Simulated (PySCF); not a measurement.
Species: C5H3FN2O.
Z-matrix (Å and degrees, GFN2-xTB geometry), rows numbered from 1:
```
O 
C   1  1.1999
C   2  1.4839  1  124.06
C   3  1.4012  2  120.94  1    -0.05
C   4  1.3789  3  115.48  2  -180.00
F   5  1.3358  4  121.10  3  -179.99
C   5  1.3957  4  118.60  3     0.00
N   7  1.3197  5  121.46  4     0.00
N   8  1.2910  7  120.96  5     0.01
H   2  1.1023  1  123.14  3   179.98
H   4  1.0789  3  121.24  2     0.01
H   7  1.0796  5  121.78  4  -180.00
```

Computed with PySCF 2.14.0, density-fitted response routines, TDDFT PBE0/def2-SVPD, vertical, gas phase, core orbitals frozen in the response.

| state | E (eV) | λ (nm) | ν̃ (cm⁻¹) | f | \|μ\| (D) | symmetry | main configurations (H = HOMO, L = LUMO) |
| --- | --- | --- | --- | --- | --- | --- | --- |
| S1 | 3.08 | 402.5 | 24850 | 0.0000 | 0.02 | – | H→L (98%) |
| S2 | 3.53 | 351.0 | 28490 | 0.0000 | 0.05 | – | H-1→L (94%) |
| S3 | 3.70 | 335.2 | 29830 | 0.0035 | 0.50 | A″ | H→L+1 (99%) |
| S4 | 5.10 | 243.3 | 41100 | 0.0000 | 0.02 | – | H-1→L+1 (97%) |
| S5 | 5.33 | 232.6 | 43000 | 0.019 | 0.96 | A′ | H-2→L (44%), H-3→L (33%), H-2→L+1 (14%) |
| S6 | 5.74 | 215.9 | 46320 | 0.0018 | 0.29 | – | H-4→L (82%), H→L+2 (13%) |
| S7 | 5.78 | 214.6 | 46600 | 0.202 | 3.04 | A′ | H-2→L (44%), H-3→L (44%) |
| S8 | 6.10 | 203.3 | 49200 | 0.0000 | 0.04 | – | H→L+2 (86%), H-4→L (12%) |

Triplets, Tamm–Dancoff:

```csv
state,E (eV),λ (nm),"main configurations (H = HOMO, L = LUMO)"
T1,2.79,444.6,"H→L (52%), H→L+1 (45%)"
T2,2.87,432.5,"H→L+1 (46%), H→L (41%), H-1→L (8%)"
T3,2.99,414.4,H-1→L (82%)
```

The lowest singlet lies at 3.08 eV (402 nm, visible) and is dark (f under 0.0005); its leading configuration is HOMO→LUMO (98%). The strongest level in the table is S7 at 5.78 eV (215 nm, f = 0.202). Löwdin shares by element: HOMO nitrogen 77%, carbon 16% or more; LUMO carbon 47% or more, oxygen 18% (atoms not listed hold the other 35%). Orbital energies (eV): HOMO-3 -9.46, HOMO-2 -9.16, HOMO-1 -8.28, HOMO -7.46, LUMO -2.87, LUMO+1 -2.00, LUMO+2 0.00. Weighted by f, the mean energy of these states is 5.71 eV. The oscillator strengths of these states sum to 0.226; summed over the whole spectrum of an exact calculation they would give the number of electrons, 64 (Thomas–Reiche–Kuhn). S1 lies in the visible range (380 to 750 nm), at 402 nm, dark in the vertical dipole picture (f under 0.0005); light of that wavelength is violet, and its complementary colour is yellow-green; a Tamm–Dancoff triplet lies at 445 nm, without intensity as long as spin–orbit coupling is left out. Symmetry labels in Cs follow from the direction of the transition dipole and are given only for states with f of 0.002 or more. Singlets were solved by full linear response, triplets in the Tamm–Dancoff approximation.

On one thread of an Arm Neoverse V2, shared host with 32 logical CPUs at a one-minute load of 7.1, this took 30 s and 0.89 GiB of memory at its peak.

One conformer stands for the species.
